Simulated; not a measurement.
Molecular dynamics of AlClH4N2

Input:

```yaml
crystal:
  periodic: [false, false, false]
  atoms:
    - { symbol: Al, position_ang: [-0.00251, 0.026046, -0.088871] }
    - { symbol: Cl, position_ang: [-0.013203, 0.13823, 2.037741] }
    - { symbol: "N", position_ang: [1.566464, 0.099875, -0.915826] }
    - { symbol: H, position_ang: [1.715166, 0.052758, -1.916855] }
    - { symbol: H, position_ang: [2.4515, 0.188472, -0.430222] }
    - { symbol: "N", position_ang: [-1.563192, -0.134279, -0.919137] }
    - { symbol: H, position_ang: [-2.452823, -0.177618, -0.43584] }
    - { symbol: H, position_ang: [-1.701402, -0.193484, -1.920991] }
basis:
  gaussian: { orbitals: cc-pVDZ }
hamiltonian:
  xc: pbe0
md:
  timestep: 2.5
  n_steps: 40
  ensemble: nve
  temperature: 1000.0
  initial_velocities: maxwell_boltzmann
  seed: 427784
```

Command:

```bash
$ dft run input.yaml --threads 1 --pin off --max-ram 2048MiB --backend cpu --events-out ev --progress --plain --runs-dir out
```

It starts from a relaxed structure.

Output, in part (one step line in 2, the closing report, with atoms numbered from 0):

```
md step     0: t =     0.00 fs  T =  1000.0 K  F+E_penalty+E_count = -22158.09258157 eV  E_kin = 0.775560 eV  conserved = -22157.31702157 eV  (25 SCF iters)
md step     2: t =     5.00 fs  T =   675.4 K  F+E_penalty+E_count = -22157.67388322 eV  E_kin = 0.523796 eV  conserved = -22157.15008749 eV  (29 SCF iters)
md step     4: t =    10.00 fs  T =   637.5 K  F+E_penalty+E_count = -22156.91330215 eV  E_kin = 0.494384 eV  conserved = -22156.41891857 eV  (29 SCF iters)
md step     6: t =    15.00 fs  T =   816.0 K  F+E_penalty+E_count = -22156.54148189 eV  E_kin = 0.632893 eV  conserved = -22155.90858874 eV  (30 SCF iters)
md step     8: t =    20.00 fs  T =  2273.9 K  F+E_penalty+E_count = -22152.90647864 eV  E_kin = 1.763516 eV  conserved = -22151.14296251 eV  (36 SCF iters)
md step    10: t =    25.00 fs  T = 10773.1 K  F+E_penalty+E_count = -22151.21080980 eV  E_kin = 8.355191 eV  conserved = -22142.85561878 eV  (35 SCF iters)
md step    12: t =    30.00 fs  T = 156297.1 K  F+E_penalty+E_count = -22137.88838679 eV  E_kin = 121.217800 eV  conserved = -22016.67058654 eV  (72 SCF iters)
md step    14: t =    35.00 fs  T = 151605.4 K  F+E_penalty+E_count = -22134.70905054 eV  E_kin = 117.579045 eV  conserved = -22017.13000509 eV  (147 SCF iters)
md step    16: t =    40.00 fs  T = 152170.4 K  F+E_penalty+E_count = -22134.96269612 eV  E_kin = 118.017258 eV  conserved = -22016.94543795 eV  (72 SCF iters)
md step    18: t =    45.00 fs  T = 150173.0 K  F+E_penalty+E_count = -22133.49940776 eV  E_kin = 116.468185 eV  conserved = -22017.03122280 eV  (203 SCF iters)
md step    20: t =    50.00 fs  T = 147751.6 K  F+E_penalty+E_count = -22131.49369003 eV  E_kin = 114.590222 eV  conserved = -22016.90346792 eV  (70 SCF iters)
md step    22: t =    55.00 fs  T = 146251.5 K  F+E_penalty+E_count = -22130.44719505 eV  E_kin = 113.426806 eV  conserved = -22017.02038883 eV  (66 SCF iters)
md step    24: t =    60.00 fs  T = 145032.9 K  F+E_penalty+E_count = -22129.39615273 eV  E_kin = 112.481734 eV  conserved = -22016.91441920 eV  (75 SCF iters)
md step    26: t =    65.00 fs  T = 144436.3 K  F+E_penalty+E_count = -22129.05169230 eV  E_kin = 112.018990 eV  conserved = -22017.03270244 eV  (116 SCF iters)
md step    28: t =    70.00 fs  T = 143830.7 K  F+E_penalty+E_count = -22128.46942426 eV  E_kin = 111.549342 eV  conserved = -22016.92008248 eV  (261 SCF iters)
md step    30: t =    75.00 fs  T = 143538.0 K  F+E_penalty+E_count = -22128.34696810 eV  E_kin = 111.322330 eV  conserved = -22017.02463851 eV  (132 SCF iters)
md step    32: t =    80.00 fs  T = 143164.8 K  F+E_penalty+E_count = -22128.02977697 eV  E_kin = 111.032867 eV  conserved = -22016.99690973 eV  (125 SCF iters)
md step    34: t =    85.00 fs  T = 143069.5 K  F+E_penalty+E_count = -22128.00814059 eV  E_kin = 110.959014 eV  conserved = -22017.04912692 eV  (215 SCF iters)
md step    36: t =    90.00 fs  T = 142973.4 K  F+E_penalty+E_count = -22128.00276499 eV  E_kin = 110.884430 eV  conserved = -22017.11833471 eV  (111 SCF iters)
md step    38: t =    95.00 fs  T = 143226.4 K  F+E_penalty+E_count = -22128.12863991 eV  E_kin = 111.080662 eV  conserved = -22017.04797824 eV  (100 SCF iters)
md step    40: t =   100.00 fs  T = 143572.6 K  F+E_penalty+E_count = -22128.37901694 eV  E_kin = 111.349148 eV  conserved = -22017.02986945 eV  (387 SCF iters)
Total energy: -22128.37908653 eV, -813.2029322758 hartree
Atom 0 at     0.244396    -0.260780    -0.683353 Å, force    -2.458677     0.374397     0.321259 eV/Å
Atom 1 at     0.315337     0.233795     1.881745 Å, force    -0.057266    -0.542119    -2.476729 eV/Å
Atom 2 at    -1.234871    -0.076324    -2.531633 Å, force    -0.552405    -1.258272     3.032466 eV/Å
Atom 3 at    -2.204247    -0.581826    -2.140378 Å, force     2.779096     1.146766    -0.723564 eV/Å
Atom 4 at    54.910965    17.359539    64.965708 Å, force    -0.000042    -0.000004    -0.000079 eV/Å
Atom 5 at    -2.019422    -2.340054     1.533929 Å, force     0.242505     0.304063    -0.170992 eV/Å
Atom 6 at    -6.986576     0.431561    -0.525228 Å, force     0.046742    -0.024824     0.017565 eV/Å
Atom 7 at   -18.604442    20.077055   -57.239515 Å, force     0.000047    -0.000006     0.000074 eV/Å
Dipole moment:     0.252227    -0.112354    -0.399893 e Å
```

The run went to its last step. The conserved energy changed by up to 18000 meV per atom, so the integration failed: the time step of 2.5 fs is too long for the fastest motions that this run met, and the later frames carry no physical meaning.

Parted: Al1–N6 1.78 → 3.79 Å, N3–H5 1.01 → 89.51 Å, N6–H7 1.01 → 6.05 Å, N6–H8 1.01 → 65.05 Å. It ends as AlClHN + H + H + H + N. Pairs count as bonded within 1.25 times the sum of covalent radii (0.12 Å more for H–H).

Last frame:

```xyz
8
Properties=species:S:1:pos:R:3
Al 0.244 -0.261 -0.683
Cl 0.315 0.234 1.882
N -1.235 -0.076 -2.532
H -2.204 -0.582 -2.140
H 54.911 17.360 64.966
N -2.019 -2.340 1.534
H -6.987 0.432 -0.525
H -18.604 20.077 -57.239
```

The run took 5.4 min on 1 thread of Intel(R) Xeon(R) Platinum 8259CL CPU @ 2.50GHz (Skylake/Cascade Lake), with other jobs on the host, peak memory 0.21 GiB.
